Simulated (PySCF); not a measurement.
## Spin-rotation constants: `InChI=1S/C8H6/c1-2-4-8-6-5-7(8)3-1/h1-6H`

Cartesian coordinates in Å; atom numbers follow the order of the lines, from 1:
```xyz
14

C    -2.085    0.713    0.090
C    -2.109   -0.574   -0.290
C    -0.606   -0.663   -0.232
C     0.515   -1.400   -0.384
C     1.731   -0.713   -0.113
C     1.757    0.598    0.274
C     0.568    1.365    0.430
C    -0.580    0.703    0.171
H    -2.825    1.468    0.270
H    -2.879   -1.280   -0.538
H     0.527   -2.436   -0.689
H     2.660   -1.255   -0.217
H     2.705    1.076    0.471
H     0.620    2.399    0.735
```

Method used: GIAO BP86/def2-SVP magnetisability, rotational g tensor and spin-rotation constants, non-relativistic, gas phase in PySCF. Geometry: GFN2-xTB.

(1) Give the nuclear spin-rotation constants along the inertial axes (H = +C I·J) beside the isotropic shieldings.

Results:

(1) Rotational constants 4.8604, 2.2407, 1.5337 GHz. A star marks the isotopologue with that one atom substituted, in its own axes.
```tsv
atom	isotope	Caa (kHz)	Cbb (kHz)	Ccc (kHz)	mean (kHz)	σ (ppm)
H9	1H	0.104	-0.010	-0.209	-0.038	25.6
H10	1H	0.104	-0.010	-0.209	-0.038	25.6
H11	1H	-0.507	0.234	-0.192	-0.155	26.3
H12	1H	0.302	-0.124	-0.184	-0.002	25.8
H13	1H	0.303	-0.124	-0.184	-0.002	25.8
H14	1H	-0.507	0.234	-0.192	-0.155	26.3
C1	13C*	2.313	0.706	0.261	1.093	49.5
C3	13C*	2.244	0.822	0.256	1.107	43.7
C4	13C*	1.553	0.847	0.153	0.851	85.9
C5	13C*	2.045	0.762	0.163	0.990	70.7
```
For the geometry as given, no vibrational averaging.

Cost: the PySCF run behind this (14 atoms in its input) took 67 s on one thread of Intel Xeon at 2.5 GHz, with a peak memory of 0.66 GiB. The host was shared, so the time is rough.
